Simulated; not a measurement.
Input:

Input:
```yaml
crystal:
  periodic: [false, false, false]
  atoms:
    - {symbol: Sn, position_ang: [0.00000000, 0.00000000, 0.00000000]}
    - {symbol: H, position_ang: [-1.66831541, -0.27611574, 0.03087311]}
    - {symbol: H, position_ang: [1.07290792, -1.30689487, -0.03692895]}
    - {symbol: H, position_ang: [0.59540749, 1.58301061, 0.00605584]}
basis:
  gaussian:
    orbitals: def2-TZVPP
hamiltonian:
  xc: pbe
total_charge: 1
magnetization: {spin_polarized: false}
correlation: {method: rpa, electrons: outside_noble_gas}
```

Q: Predict the final energy.

A: -214.98278 Eh (RPA@PBE/def2-TZVPP). The basis has 92 functions.
